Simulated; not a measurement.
Input:
A basis named .json is the Basis Set Exchange file of that set.

Input:
```yaml
crystal:
  periodic: [false, false, false]
  atoms:
    - {symbol: Si, position_ang: [-0.00000000, -0.00000000, -1.14275119]}
    - {symbol: Cl, position_ang: [0.00000000, 0.00000000, 0.94108922]}
basis:
  gaussian:
    orbitals: def2-TZVPP
    fitting: {mean_field: def2-universal-jkfit, correlation: def2-TZVPP-RIFIT.json}
magnetization: {spin_polarized: true, initial_magnetization: 1}
correlation: {method: mp2, electrons: outside_noble_gas}
```

Question: Which total energy does the run end on?

Answer: -748.70239 Eh (RI-MP2/def2-TZVPP). The basis has 84 functions.
